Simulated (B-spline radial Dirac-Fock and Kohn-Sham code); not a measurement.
Level of theory: ΔSCF Dirac-Fock with Breit, self-energy and vacuum polarisation, finite nucleus, configuration average; a radial finite-basis atomic code. Free neutral atoms.

Task: Order these X-ray lines by photon energy, lowest first.
A. Ga Kβ1
B. Tb Lγ3
C. At Lℓ
D. Os Lη
E. Hf Lγ5
F. Pu Lℓ

Result: B (8421.7 eV), D (9328.6 eV), C (9887.3 eV), E (10196.3 eV), A (10261.7 eV), F (12115.4 eV).

Values without a named source are computed, but for edge energies of neutral atoms, which are taken from tables.
